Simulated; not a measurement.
Coulomb parameter of the 5f shell of the curium ion Cm3+ in the model configuration [Rn] 5f5.5 7p1.5, as a second difference U = [E(n + 0.5) + E(n - 0.5) - 2 E(n)] / (0.5)^2 with all orbitals relaxed. "Bare": the charge of the atom changes with n. "Screened": the 7p shell takes up the change at fixed total charge, which measures U(5f,5f) + U(7p,7p) - 2 U(5f,7p). All-electron calculation, scalar-relativistic Kohn-Sham, LDA (Slater exchange, Perdew-Wang correlation), spin-unpolarised, spherical densities, point nucleus. Program: a radial shooting solver on a logarithmic mesh with Libxc functionals.

case              configuration  E - E(n) (eV)
start          [Rn] 5f5.5 7p1.5          0.000
bare +0.5        [Rn] 5f6 7p1.5        -19.317
bare -0.5        [Rn] 5f5 7p1.5         23.201
screened +0.5      [Rn] 5f6 7p1        -10.401
screened -0.5      [Rn] 5f5 7p2         11.903

U(bare) = 15.537 eV, U(screened by 7p) = 6.006 eV, against the Slater integral F0(5f,5f) = 21.818 eV with frozen orbitals.

Timing: 5 timed runs behind this took 0.19 s of wall time each, on one thread (processor not recorded).
